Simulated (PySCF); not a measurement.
PySCF job for Ge(H)2(Et)(OH) (C₂H₈GeO), SMILES [GeH2]([OH])[CH2]C, PBE/def2-TZVP. The structure is a stationary point at PBE-D3(BJ)/def2-SVP. The structure was generated by enumeration, and PubChem lists no compound with its InChIKey, so it may never have been made. The values are those of a single conformer.

```python
import numpy as np
from pyscf import gto, scf, dft, lo
from pyscf.data import radii
from pyscf.prop.polarizability import rks as pol

mol = gto.M(
    atom='''
    Ge    0.52736696    0.40977194    0.17919910
    O     1.33976447   -1.15904823   -0.22374145
    C    -1.30612895    0.40268391   -0.54874034
    C    -2.11968059   -0.80758423   -0.08141643
    H     1.42448082    1.47826062   -0.49482693
    H     0.49743743    0.59247097    1.73097116
    H     1.04552315   -1.86081755    0.38444141
    H    -1.21413199    0.41827846   -1.65508299
    H    -1.79174633    1.35856598   -0.25658175
    H    -2.25410365   -0.81243907    1.02082902
    H    -3.13221972   -0.82897402   -0.53513654
    H    -1.61424082   -1.75625975   -0.35811228
    ''',
    basis='def2-TZVP',
    charge=0,
    spin=0,
    max_memory=1600,
    verbose=4,
)
mf = dft.RKS(mol, xc='pbe').density_fit(auxbasis='def2-universal-jkfit')
mf.grids.level = 3
mf.conv_tol = 1e-10
mf.max_cycle = 100
mf.kernel()
mf.analyze()

# [left out here: the lines that compute and print the populations, bond orders and multipoles]
```

Output:

```
PySCF version 2.14.0

[INPUT] verbose = 4
[INPUT] num. atoms = 12
[INPUT] num. electrons = 60
[INPUT] charge = 0
[INPUT] spin (= nelec alpha-beta = 2S) = 0
[INPUT] symmetry False subgroup None
[INPUT] Mole.unit = angstrom
[INPUT] Symbol           X                Y                Z      unit          X                Y                Z       unit  Magmom
[INPUT]  1 Ge     0.527366960000   0.409771940000   0.179199100000 AA    0.996579121544   0.774356740132   0.338637220769 Bohr   0.0
[INPUT]  2 O      1.339764470000  -1.159048230000  -0.223741450000 AA    2.531787919723  -2.190283719862  -0.422810063213 Bohr   0.0
[INPUT]  3 C     -1.306128950000   0.402683910000  -0.548740340000 AA   -2.468225998866   0.760962304669  -1.036968956101 Bohr   0.0
[INPUT]  4 C     -2.119680590000  -0.807584230000  -0.081416430000 AA   -4.005615786656  -1.526113017218  -0.153854754740 Bohr   0.0
[INPUT]  5 H      1.424480820000   1.478260620000  -0.494826930000 AA    2.691878619496   2.793507712530  -0.935087376759 Bohr   0.0
[INPUT]  6 H      0.497437430000   0.592470970000   1.730971160000 AA    0.940020506808   1.119607870055   3.271061421921 Bohr   0.0
[INPUT]  7 H      1.045523150000  -1.860817550000   0.384441410000 AA    1.975752410393  -3.516435537284   0.726488975842 Bohr   0.0
[INPUT]  8 H     -1.214131990000   0.418278460000  -1.655082990000 AA   -2.294376940173   0.790431733205  -3.127653564526 Bohr   0.0
[INPUT]  9 H     -1.791746330000   1.358565980000  -0.256581750000 AA   -3.385909848395   2.567317624351  -0.484869236062 Bohr   0.0
[INPUT] 10 H     -2.254103650000  -0.812439070000   1.020829020000 AA   -4.259638554882  -1.535287335196   1.929087267808 Bohr   0.0
[INPUT] 11 H     -3.132219720000  -0.828974020000  -0.535136540000 AA   -5.919037432762  -1.566533862180  -1.011261499847 Bohr   0.0
[INPUT] 12 H     -1.614240820000  -1.756259750000  -0.358112280000 AA   -3.050473048893  -3.318849931097  -0.676734131044 Bohr   0.0

nuclear repulsion = 291.99401854164
[...]
MO #134 energy= 2.57869005362971   occ= 0
MO #135 energy= 2.60248929810768   occ= 0
MO #136 energy= 2.6374469762425    occ= 0
MO #137 energy= 2.66763660360749   occ= 0
MO #138 energy= 2.71930958787248   occ= 0
MO #139 energy= 2.72603359645239   occ= 0
MO #140 energy= 2.75485279277146   occ= 0
MO #141 energy= 2.82240472955865   occ= 0
MO #142 energy= 2.82694655513011   occ= 0
MO #143 energy= 2.87423513048005   occ= 0
MO #144 energy= 2.88788662055889   occ= 0
MO #145 energy= 2.94124171145727   occ= 0
MO #146 energy= 2.99017349348072   occ= 0
MO #147 energy= 3.01093305129226   occ= 0
MO #148 energy= 3.06741394590479   occ= 0
MO #149 energy= 3.11238536577332   occ= 0
MO #150 energy= 3.13121054194632   occ= 0
MO #151 energy= 3.17820661674456   occ= 0
MO #152 energy= 3.21068114803966   occ= 0
MO #153 energy= 3.27170084452081   occ= 0
MO #154 energy= 3.29579527507266   occ= 0
MO #155 energy= 3.3234458541998    occ= 0
MO #156 energy= 3.36500841420942   occ= 0
MO #157 energy= 3.38838908850723   occ= 0
MO #158 energy= 3.49292043415418   occ= 0
MO #159 energy= 3.63598691238969   occ= 0
MO #160 energy= 3.67793615602191   occ= 0
MO #161 energy= 3.71287816138407   occ= 0
MO #162 energy= 3.80913473285234   occ= 0
MO #163 energy= 3.82567949226996   occ= 0
MO #164 energy= 3.88598565196487   occ= 0
MO #165 energy= 4.09624981630298   occ= 0
MO #166 energy= 4.18295921747466   occ= 0
MO #167 energy= 4.24060763032633   occ= 0
MO #168 energy= 4.26661635489703   occ= 0
MO #169 energy= 4.29803222534193   occ= 0
MO #170 energy= 4.38718988558269   occ= 0
MO #171 energy= 4.48813635320072   occ= 0
MO #172 energy= 4.66649213344731   occ= 0
MO #173 energy= 4.77818367729617   occ= 0
MO #174 energy= 5.03251646655555   occ= 0
MO #175 energy= 5.0600154161258    occ= 0
MO #176 energy= 5.15895253178653   occ= 0
MO #177 energy= 5.197989588922     occ= 0
MO #178 energy= 5.28744332208461   occ= 0
MO #179 energy= 5.35839433040663   occ= 0
MO #180 energy= 5.8512854875573    occ= 0
MO #181 energy= 6.02965337238239   occ= 0
MO #182 energy= 6.24936832471546   occ= 0
MO #183 energy= 6.40355620842104   occ= 0
MO #184 energy= 6.41677204166292   occ= 0
MO #185 energy= 6.77604099239822   occ= 0
MO #186 energy= 6.87890244777486   occ= 0
MO #187 energy= 21.9386969307793   occ= 0
MO #188 energy= 21.9827414278249   occ= 0
MO #189 energy= 43.1547088519234   occ= 0
 ** Mulliken pop on meta-lowdin orthogonal AOs  **
 ** Mulliken pop  **
pop of  0 Ge 1s           1.99998
pop of  0 Ge 2s           1.99965
pop of  0 Ge 3s           1.99891
pop of  0 Ge 4s           1.14187
pop of  0 Ge 5s           0.00405
pop of  0 Ge 6s           0.00106
pop of  0 Ge 2px          1.99995
pop of  0 Ge 2py          1.99995
pop of  0 Ge 2pz          1.99995
pop of  0 Ge 3px          1.99978
pop of  0 Ge 3py          1.99978
pop of  0 Ge 3pz          1.99981
pop of  0 Ge 4px          0.71397
pop of  0 Ge 4py          0.58559
pop of  0 Ge 4pz          0.82987
pop of  0 Ge 5px          0.00876
pop of  0 Ge 5py          0.00708
pop of  0 Ge 5pz          0.00825
pop of  0 Ge 6px          0.00011
pop of  0 Ge 6py          0.00015
pop of  0 Ge 6pz          0.00014
pop of  0 Ge 3dxy         1.99881
pop of  0 Ge 3dyz         1.99899
pop of  0 Ge 3dz^2        1.99871
pop of  0 Ge 3dxz         1.99890
pop of  0 Ge 3dx2-y2      1.99895
pop of  0 Ge 4dxy         0.00456
pop of  0 Ge 4dyz         0.00432
pop of  0 Ge 4dz^2        0.00378
pop of  0 Ge 4dxz         0.00176
pop of  0 Ge 4dx2-y2      0.00424
pop of  0 Ge 5dxy         0.00160
pop of  0 Ge 5dyz         0.00236
pop of  0 Ge 5dz^2        0.00080
pop of  0 Ge 5dxz         0.00055
pop of  0 Ge 5dx2-y2      0.00145
pop of  0 Ge 6dxy         0.00075
pop of  0 Ge 6dyz         0.00041
pop of  0 Ge 6dz^2        0.00045
pop of  0 Ge 6dxz         0.00044
pop of  0 Ge 6dx2-y2      0.00033
pop of  0 Ge 4f-3         0.00064
pop of  0 Ge 4f-2         0.00018
pop of  0 Ge 4f-1         0.00026
pop of  0 Ge 4f+0         0.00078
pop of  0 Ge 4f+1         0.00014
pop of  0 Ge 4f+2         0.00019
pop of  0 Ge 4f+3         0.00064
pop of  1 O 1s            1.99993
pop of  1 O 2s            1.69088
pop of  1 O 3s            0.00359
pop of  1 O 4s            0.00074
pop of  1 O 5s            0.00005
pop of  1 O 2px           1.80969
pop of  1 O 2py           1.44620
pop of  1 O 2pz           1.73263
pop of  1 O 3px           0.00581
pop of  1 O 3py           0.00422
pop of  1 O 3pz           0.00506
pop of  1 O 4px           0.00021
pop of  1 O 4py           0.00020
pop of  1 O 4pz           0.00024
pop of  1 O 3dxy          0.00151
pop of  1 O 3dyz          0.00232
pop of  1 O 3dz^2         0.00188
pop of  1 O 3dxz          0.00289
pop of  1 O 3dx2-y2       0.00113
pop of  1 O 4dxy          0.00013
pop of  1 O 4dyz          0.00010
pop of  1 O 4dz^2         0.00016
pop of  1 O 4dxz          0.00030
pop of  1 O 4dx2-y2       0.00013
pop of  1 O 4f-3          0.00007
pop of  1 O 4f-2          0.00010
pop of  1 O 4f-1          0.00013
pop of  1 O 4f+0          0.00009
pop of  1 O 4f+1          0.00005
pop of  1 O 4f+2          0.00018
pop of  1 O 4f+3          0.00016
pop of  2 C 1s            1.99986
pop of  2 C 2s            1.06465
pop of  2 C 3s            0.00173
pop of  2 C 4s            0.00191
pop of  2 C 5s            0.00018
pop of  2 C 2px           1.13099
pop of  2 C 2py           1.06336
pop of  2 C 2pz           1.12375
pop of  2 C 3px           0.00173
pop of  2 C 3py           0.00199
pop of  2 C 3pz           0.00174
pop of  2 C 4px           0.00047
pop of  2 C 4py           0.00047
pop of  2 C 4pz           0.00033
pop of  2 C 3dxy          0.00054
pop of  2 C 3dyz          0.00057
pop of  2 C 3dz^2         0.00083
pop of  2 C 3dxz          0.00047
pop of  2 C 3dx2-y2       0.00078
pop of  2 C 4dxy          0.00037
pop of  2 C 4dyz          0.00006
pop of  2 C 4dz^2         0.00032
pop of  2 C 4dxz          0.00011
pop of  2 C 4dx2-y2       0.00015
pop of  2 C 4f-3          0.00004
pop of  2 C 4f-2          0.00003
pop of  2 C 4f-1          0.00003
pop of  2 C 4f+0          0.00089
pop of  2 C 4f+1          0.00005
pop of  2 C 4f+2          0.00003
pop of  2 C 4f+3          0.00062
pop of  3 C 1s            1.99985
pop of  3 C 2s            1.03617
pop of  3 C 3s            0.00203
pop of  3 C 4s            0.00089
pop of  3 C 5s            0.00004
pop of  3 C 2px           1.10054
pop of  3 C 2py           1.06534
pop of  3 C 2pz           1.11802
pop of  3 C 3px           0.00197
pop of  3 C 3py           0.00197
pop of  3 C 3pz           0.00172
pop of  3 C 4px           0.00065
pop of  3 C 4py           0.00039
pop of  3 C 4pz           0.00026
pop of  3 C 3dxy          0.00097
pop of  3 C 3dyz          0.00033
pop of  3 C 3dz^2         0.00111
pop of  3 C 3dxz          0.00039
pop of  3 C 3dx2-y2       0.00060
pop of  3 C 4dxy          0.00010
pop of  3 C 4dyz          0.00006
pop of  3 C 4dz^2         0.00020
pop of  3 C 4dxz          0.00016
pop of  3 C 4dx2-y2       0.00026
pop of  3 C 4f-3          0.00002
pop of  3 C 4f-2          0.00002
pop of  3 C 4f-1          0.00003
pop of  3 C 4f+0          0.00093
pop of  3 C 4f+1          0.00007
pop of  3 C 4f+2          0.00007
pop of  3 C 4f+3          0.00073
pop of  4 H 1s            1.05278
pop of  4 H 2s            0.00333
pop of  4 H 3s            0.00046
pop of  4 H 2px           0.00082
pop of  4 H 2py           0.00093
pop of  4 H 2pz           0.00050
pop of  5 H 1s            1.07491
pop of  5 H 2s            0.00326
pop of  5 H 3s            0.00086
pop of  5 H 2px           0.00008
pop of  5 H 2py           0.00013
pop of  5 H 2pz           0.00203
pop of  6 H 1s            0.65322
pop of  6 H 2s            0.00640
pop of  6 H 3s            0.00545
pop of  6 H 2px           0.00190
pop of  6 H 2py           0.00084
pop of  6 H 2pz           0.00155
pop of  7 H 1s            0.87140
pop of  7 H 2s            0.00393
pop of  7 H 3s            0.00233
pop of  7 H 2px           0.00016
pop of  7 H 2py           0.00006
pop of  7 H 2pz           0.00056
pop of  8 H 1s            0.87360
pop of  8 H 2s            0.00351
pop of  8 H 3s            0.00223
pop of  8 H 2px           0.00027
pop of  8 H 2py           0.00044
pop of  8 H 2pz           0.00013
pop of  9 H 1s            0.88409
pop of  9 H 2s            0.00335
pop of  9 H 3s            0.00221
pop of  9 H 2px           0.00009
pop of  9 H 2py           0.00007
pop of  9 H 2pz           0.00056
pop of  10 H 1s           0.87619
pop of  10 H 2s           0.00360
pop of  10 H 3s           0.00227
pop of  10 H 2px          0.00046
pop of  10 H 2py          0.00010
pop of  10 H 2pz          0.00014
pop of  11 H 1s           0.88222
pop of  11 H 2s           0.00421
pop of  11 H 3s           0.00231
pop of  11 H 2px          0.00015
pop of  11 H 2py          0.00048
pop of  11 H 2pz          0.00012
 [note: PySCF takes these on meta-Lowdin orbitals]
 ** Mulliken atomic charges  **
charge of    0Ge =      0.67640
charge of    1O =     -0.71078
charge of    2C =     -0.39905
charge of    3C =     -0.33587
charge of    4H =     -0.05882
charge of    5H =     -0.08127
charge of    6H =      0.33064
charge of    7H =      0.12156
charge of    8H =      0.11982
charge of    9H =      0.10964
charge of   10H =      0.11723
charge of   11H =      0.11051
Dipole moment(X, Y, Z, Debye): -1.68089,  0.10428,  0.74403
Mulliken charges [ 0.3374 -0.5353 -0.2825 -0.3782 -0.0123 -0.0338  0.2986  0.1247  0.1175
  0.1208  0.1254  0.1177] spin [0. 0. 0. 0. 0. 0. 0. 0. 0. 0. 0. 0.]
lowdin charges [ 0.3765 -0.256  -0.4647 -0.3515 -0.0525 -0.0624  0.1628  0.1419  0.1392
  0.1225  0.1223  0.122 ] spin [0. 0. 0. 0. 0. 0. 0. 0. 0. 0. 0. 0.]
meta_lowdin charges [ 0.6764 -0.7108 -0.3991 -0.3359 -0.0588 -0.0813  0.3306  0.1216  0.1198
  0.1096  0.1172  0.1105] spin [0. 0. 0. 0. 0. 0. 0. 0. 0. 0. 0. 0.]
IAO charges [ 0.7905 -0.7427 -0.5055 -0.4178 -0.0845 -0.1087  0.3475  0.1504  0.148
  0.1374  0.1467  0.1386] spin [0. 0. 0. 0. 0. 0. 0. 0. 0. 0. 0. 0.]
bond order Ge1-O2: Mayer 1.052, Wiberg (Lowdin) 1.466
bond order Ge1-C3: Mayer 0.903, Wiberg (Lowdin) 1.118
bond order Ge1-C4: Mayer 0.018, Wiberg (Lowdin) 0.159
bond order C3-C4: Mayer 0.999, Wiberg (Lowdin) 1.345
bond order Ge1-H5: Mayer 0.930, Wiberg (Lowdin) 0.931
bond order Ge1-H6: Mayer 0.897, Wiberg (Lowdin) 0.925
bond order O2-H7: Mayer 0.897, Wiberg (Lowdin) 1.052
bond order C3-H8: Mayer 0.936, Wiberg (Lowdin) 0.855
bond order C3-H9: Mayer 0.930, Wiberg (Lowdin) 0.858
bond order C4-H10: Mayer 0.965, Wiberg (Lowdin) 0.906
bond order C4-H11: Mayer 0.960, Wiberg (Lowdin) 0.904
bond order C4-H12: Mayer 0.966, Wiberg (Lowdin) 0.904
dipole / D [-1.6809  0.1043  0.744 ] traceless quadrupole (Buckingham) / D A [[-3.4329  1.0667  2.2176]
 [ 1.0667  3.397  -3.2524]
 [ 2.2176 -3.2524  0.0359]]
ESP charges [ 0.3971 -0.6115 -0.0485 -0.2625 -0.0597 -0.101   0.3774  0.0585  0.0287
  0.0753  0.0738  0.0723]
Isotropic polarizability 61.7223499315
Polarizability anisotropy 10.4736764999
 [note: both in bohr^3. This anisotropy is taken from the diagonal elements alone (68.51, 59.74, 56.92), so it depends on the axes; the rotation-invariant anisotropy also includes the off-diagonal elements (xy 3.83, xz 1.91, yz -0.40) and is larger]
```

Self-consistency was reached.

Cost: about 100 core-seconds (a rough figure).
